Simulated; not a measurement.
Reactions of `[SeH][SiH]1C[SiH2]1`.

Gas-phase electronic energies from the program, PBE0-D4/def2-TZVP geometries. CCSD(T)/CBS is the MP2 limit (def2-TZVPP, def2-QZVPP) plus CCSD(T) − MP2 in def2-TZVPP, frozen cores. This one scheme is used for every species, atoms too. No spin–orbit coupling; open shells (•) take unrestricted orbitals. Spin–orbit coupling would lower the free atoms: a little for C, Si; clearly for Se. For Se outer-core shells are correlated without core-valence functions, so the limit isn't a true one: a few kJ/mol of doubt a bond, and 10 to 20 or more in all where bonds break to atoms. Scalar relativity is left out up to krypton. One conformer a species, not always the lowest. Close contacts that the SMILES don't draw, and that count in the energies: H···Al 1.99 Å in `[AlH2][SiH2][SiH]1C[SiH2]1`.

```
                                                                    reaction  HF/CBS(def2) (kcal/mol)
`[SeH][SiH]1C[SiH2]1` + `[AlH2][SiH3]` → `[AlH2][SiH2][SiH]1C[SiH2]1` + H₂Se                     16.1
                       `[SeH][SiH]1C[SiH2]1` + H₂ → `C1[SiH2][SiH2]1` + H₂Se                      4.9
                  `[SeH][SiH]1C[SiH2]1` + PH₃ → `P[SeH]` + `C1[SiH2][SiH2]1`                     10.6
                     `[SeH][SiH]1C[SiH2]1` + HCl → `Cl[SiH]1C[SiH2]1` + H₂Se                     -8.9
            `[SeH][SiH]1C[SiH2]1` + `CBF` → `CB(F)[SeH]` + `C1[SiH2][SiH2]1`                      0.1
                                `[SeH][SiH]1C[SiH2]1` → `[SiH3][SiH]1C[Se]1`                     -7.6
                             `[SeH][SiH]1C[SiH2]1` → C• + 6 H• + Se• + 2 Si•                    546.4
```

Problem. Give the CCSD(T)/CBS values in the same order. (An estimate is asked.)

Solution. The program gave: 6.2, 11.5, 12.3, -5.3, -0.8, -6.3, 752.0 kcal/mol.

Largest T1 diagnostic: 0.014, for `[AlH2][SiH2][SiH]1C[SiH2]1`.

Wall times of runs on species here (2 to 14 atoms): PBE0-D4/def2-TZVPP single point (13 runs), 0.05 to 4.3 s each on 2 to 4 threads; CCSD(T)/def2-TZVPP single point (13 runs), 0.1 s to 8.1 min each on 2 to 4 threads; PBE0-D4/def2-TZVP relaxation (13 runs), 0.15 to 46 s each on 2 to 4 threads; PBE0-D4/def2-TZVP vibrational analysis (10 runs), 0.15 s to 2.3 min each on 2 threads. They ran on various AMD EPYC, Arm Neoverse and Intel Xeon processors (where recorded). Some hosts were shared with other jobs. The program was a development build.
